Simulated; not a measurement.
Polarisability of the einsteinium ion Es2+, [Rn] 5f11, at imaginary frequency. Calculated with a radial shooting solver on a logarithmic mesh with Libxc functionals: scalar-relativistic Kohn-Sham, LDA (Slater exchange, VWN5 correlation), spin-polarised, spherical densities, finite nucleus; open shells are filled with parallel spins first (spin-orbit coupling, left out, can overturn this in heavy ions); Fermi nuclear charge, rms radius 5.85 fm (estimated from 0.836 A^(1/3) + 0.57 fm). Response by self-consistent Sternheimer equations with the Hartree and adiabatic LDA kernel, the relativistic mass of each level held fixed and spin-orbit coupling left out.

| w (hartree) | alpha1(iw) (bohr^3) |
|---|---|
| 0.00266 | 10.53 |
| 0.0143 | 10.52 |
| 0.0360 | 10.46 |
| 0.0697 | 10.29 |
| 0.118 | 9.909 |
| 0.186 | 9.278 |
| 0.280 | 8.447 |
| 0.413 | 7.508 |
| 0.605 | 6.468 |
| 0.892 | 5.258 |
| 1.35 | 3.877 |
| 2.12 | 2.489 |
| 3.59 | 1.320 |
| 6.94 | 0.5168 |
| 17.5 | 0.1166 |

Static values: alpha1 = 10.53 bohr^3 (1.561 angstrom^3; uncoupled 26.27). C6 = 75.38, triple-dipole C9 = 500.8 atomic units. One-pole (London) frequency 4 C6 / (3 alpha1^2) = 0.906 hartree, against 0.678 for minus the highest occupied eigenvalue.

Cost: the run behind this needed 2.5 s of wall time on one thread (processor not recorded).
